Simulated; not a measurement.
Reactions of CH₆GeSSi (`[SiH3][GeH]1[CH2][S]1`).

Gas-phase electronic energies from the program, PBE0-D4/def2-TZVP geometries. CCSD(T)/CBS is the MP2 limit (def2-TZVPP, def2-QZVPP) plus CCSD(T) − MP2 in def2-TZVPP, frozen cores. For Ga, Ge, Mg outer-core shells are correlated without core-valence functions, which leaves a few kJ/mol of doubt a bond. Scalar relativity is left out up to krypton. One conformer a species, not always the lowest.

Q: Order these by ΔE at CCSD(T)/CBS, lowest first. (Estimate.)
A. `[SiH3][GeH]1[CH2][S]1` + `[CH3][AlH][S][SiH3]` → `[SiH3][CH2][AlH][S][SiH3]` + `[CH2]1[S][GeH2]1`
B. `[SiH3][GeH]1[CH2][S]1` → `[SiH3][C](=S)[GeH3]`
C. `[SiH3][GeH]1[CH2][S]1` → `C1[SiH2][GeH2][S]1`
D. `[SiH3][GeH]1[CH2][S]1` → `[CH2]1[SiH2][S][GeH2]1`
E. `[SiH3][GeH]1[CH2][S]1` + `[OH][Ga]([F])[F]` → `[F][Ga]([F])[O][SiH3]` + `[CH2]1[S][GeH2]1`
F. `[SiH3][GeH]1[CH2][S]1` + `C[O][Mg][OH]` → `C[O][Mg][O][SiH3]` + `[CH2]1[S][GeH2]1`

A: D (-156.5 kJ/mol), F (-95.0 kJ/mol), E (-65.7 kJ/mol), C (-46.9 kJ/mol), A (+19.5 kJ/mol), B (+108.9 kJ/mol).

Largest T1 diagnostic: 0.015, for `[OH][Ga]([F])[F]`.

Wall-clock times of runs on species here: CCSD(T)/def2-TZVPP single point (11 runs), 2.1 s to 20 min each. They ran on 2 to 4 threads of various AMD EPYC, Arm Neoverse and Intel Xeon processors, plus one NVIDIA H100 GPU for one of the runs. Shared hosts and GPUs; development build.
